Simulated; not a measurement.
A set of 12 reactions (group exchange), with CCSD(T)/CBS values in kJ/mol:

```
                                                          reaction      ΔE
             `[NH2][Y]([F])[Cl]` + CH₄ → `[CH3][Y]([F])[Cl]` + NH₃   131.1
           `C[SiH2][Te][SiH3]` + `OBO` → `C[SiH2][Te]B(O)O` + SiH₄    26.1
     `COC#C[SiH3]` + `CO[SiH](N)N` → `N[SiH](N)O[SiH3]` + `CC#COC`  -130.3
   `[F][AlH][S][SiH3]` + `N[SiH3]` → `N[SiH2][AlH][S][SiH3]` + H–F   184.3
         `O[SiH2][GeH2][F]` + SiH₄ → `[F][GeH2][SiH2][SiH3]` + H₂O    69.0
`B[AsH2]` + `F[B]([AlH2])[SiH3]` → `F[B]([SiH3])[AlH][AsH2]` + BH₃   -40.2
                   `OC(F)[SiH2]Br` + `CC` → `C[SiH2]Br` + `CC(O)F`   -64.1
      `C[BH][Al]([OH])[F]` + `COC` → `[CH3][Al]([OH])[F]` + `CBOC`  -270.7
       `BO[CH2][AlH2]` + `B[SiH2]N` → `N[SiH2]B[CH2][AlH2]` + `BO`  -195.2
`[F][Ga]([SiH3])[Cl]` + `OC(O)O` → `[F][GaH][Cl]` + `OC(O)O[SiH3]`   -54.7
          `C[NH][InH][F]` + `OC(S)S` → `C[NH][InH][OH]` + `FC(S)S`    52.0
`[AlH2][Cl]` + `C=[CH][SnH2][CH3]` → `[CH3][SnH2][AlH2]` + `C=CCl`   170.5
```

Isolated molecules relaxed with PBE0-D4/def2-TZVP; ΔE leaves out vibrations. CCSD(T)/CBS adds triple-zeta CCSD(T) − MP2 to the extrapolated MP2 energy (def2 sets, frozen cores). This one scheme is used for every species. Functionals use def2-TZVPP. B3LYP here is the variant with VWN-RPA as its local correlation; programs differ in this. Elements past krypton have def2 core potentials. For As, Br, Ga, Ge, In, Sn, Te, Y outer-core shells are correlated without core-valence functions, which leaves a few kJ/mol of doubt a bond. Scalar relativity is left out up to krypton. One conformer a species, not always the lowest. Close contacts that the SMILES don't draw, and that count in the energies: H···Al 2.00 Å in `N[SiH2][AlH][S][SiH3]`; H···Al 1.86 Å in `N[SiH2]B[CH2][AlH2]`.

(1) Give the mean, mean absolute and largest difference (level minus CCSD(T)/CBS, kJ/mol) for: PBE0-D4, B3LYP-D4, ωB97X-V, ωB97M-V, B2PLYP, PBE, B3LYP, MP2/def2-TZVPP, SCS-MP2/def2-TZVPP, CCSD/def2-TZVPP, CCSD(T)/def2-TZVPP, MP2/def2-QZVPP, MP2/CBS(def2), CCSD/CBS(def2). (An estimate is asked.)

The largest T1 diagnostic in the set is 0.016, for `C[NH][InH][F]` (customary mark 0.02).

CCSD(T)/CBS is a level of theory with its own doubt, and the functionals carry their triple-zeta basis error, so these figures describe this set and don't rank the functionals.

Answers

(1) The calculation gave: 
```
             level  mean  mean absolute  largest
           PBE0-D4  -2.9            8.6    -24.2
          B3LYP-D4   3.0            4.8     14.6
           ωB97X-V   2.5            4.1     13.0
           ωB97M-V   0.6            2.4      9.6
            B2PLYP   3.8            5.8     19.3
               PBE  -0.7           10.7    -30.4
             B3LYP   5.9            8.3     25.6
    MP2/def2-TZVPP  -1.0            5.2     -9.7
SCS-MP2/def2-TZVPP   2.6            6.0     16.0
   CCSD/def2-TZVPP   1.8            3.6     12.8
CCSD(T)/def2-TZVPP   0.2            1.9     -5.1
    MP2/def2-QZVPP  -1.0            5.5    -11.2
     MP2/CBS(def2)  -1.2            5.4    -11.7
    CCSD/CBS(def2)   1.5            2.6     10.4
```

Wall times of runs on species here (2 to 14 atoms): PBE0-D4/def2-TZVPP single point (47 runs), 0.15 to 15 s each on 2 to 4 threads, plus one NVIDIA H100 GPU for 3 of the runs; B97M-V/def2-TZVPP single point (35 runs), 0.45 to 19 s each on 2 to 4 threads; wB97M-V/def2-TZVPP single point (47 runs), 0.55 to 25 s each on 2 to 4 threads, plus one NVIDIA H100 GPU for 3 of the runs; CCSD(T)/def2-QZVPP single point (12 runs), 0.75 s to 4.8 min each on 2 to 4 threads, plus one NVIDIA H100 GPU for one of the runs; PBE0-D4/def2-TZVP relaxation (47 runs), 0.76 s to 2.5 min each on 2 to 4 threads, plus one NVIDIA H100 GPU for 3 of the runs; PBE0-D4/def2-TZVP vibrational analysis (35 runs), 0.8 s to 5.1 min each on 2 to 4 threads. They ran on various AMD EPYC, Arm Neoverse and Intel Xeon processors (where recorded). Some hosts and some GPUs were shared, and the program was a development build.
